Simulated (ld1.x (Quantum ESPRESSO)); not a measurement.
antimony: ultrasoft pseudisation with BLYP, scalar-relativistic reference atom.

- Element: Sb
- Generator: ld1.x (Quantum ESPRESSO) 7.5
- Type: ultrasoft
- Functional: BLYP
- Relativity: scalar-relativistic
- Frozen core: [Kr]
- Valence charge: 15
- Reference configuration: 4d10 5s2 5p3
- Partial waves: 5s (bound): rcut 1.60, rcutus 2.10 bohr; 5s channel at 0.05 Ry: rcut 1.60, rcutus 2.10 bohr; 5p (bound): rcut 0.80, rcutus 1.05 bohr; 5p channel at 0.3 Ry: rcut 0.80, rcutus 1.05 bohr; 4d (bound): rcut 0.75, rcutus 1.00 bohr; 4d channel at -2 Ry: rcut 0.75, rcutus 1.00 bohr
- Local potential: all-electron potential smoothed inside 1.50 bohr (lloc = -2)
- Core correction: Bessel-smoothed model core, default radius (core density twice the valence density)
- Augmentation charge: PSQ, radius 0.60 bohr

All-electron outer shells of the reference configuration (BLYP, scalar-relativistic, ld1.x):

```csv
shell,level (eV),outermost node (bohr),outermost maximum (bohr)
4s,-148.54,0.39,0.73
4p,-101.50,0.39,0.76
4d,-33.28,0.38,0.84
5s,-12.73,0.95,1.88
5p,-4.69,1.04,2.32
```

Q: Is a potential produced?

A: No. ld1.x (Quantum ESPRESSO) 7.5 stopped with "chargeps: negative rho": the pseudo-density turned negative during the self-consistent test, most likely because a state had been found with a wrong node count and its wave set to zero before. Before that it printed "Warning: n=2, l=1 expected 0 nodes, found 1".

The run behind this lasted 0.72 s of wall time on one thread (processor not recorded).
